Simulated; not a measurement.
Neutral moscovium, [Rn] 5f14 6d10 7s2 7p3. Method: non-relativistic Kohn-Sham, PBE, spin-polarised, spherical densities, point nucleus; computed with a radial shooting solver on a logarithmic mesh with Libxc functionals. Every spin shell is full or empty, so the densities are truly spherical. Functionals are evaluated on that one density, not self-consistently. Rank these exchange functionals by their error against the exact value of the orbitals, and give that value: LDA, PBE, revPBE, PW86, G96, revTPSS, r2SCAN, Tao-Mo, TASK.

Answer. Exact: -620.459 hartree. From best to worst, with 100 (|E| - |E exact|)/|E exact| (equal figures are ties): r2SCAN -0.29, revPBE -0.30, PBE -0.36, G96 +0.44, PW86 -0.54, Tao-Mo -0.85, revTPSS -0.90, TASK -1.61, LDA -3.26.

Cost: the calculation behind this took 0.55 s of wall time on one thread (processor not recorded).
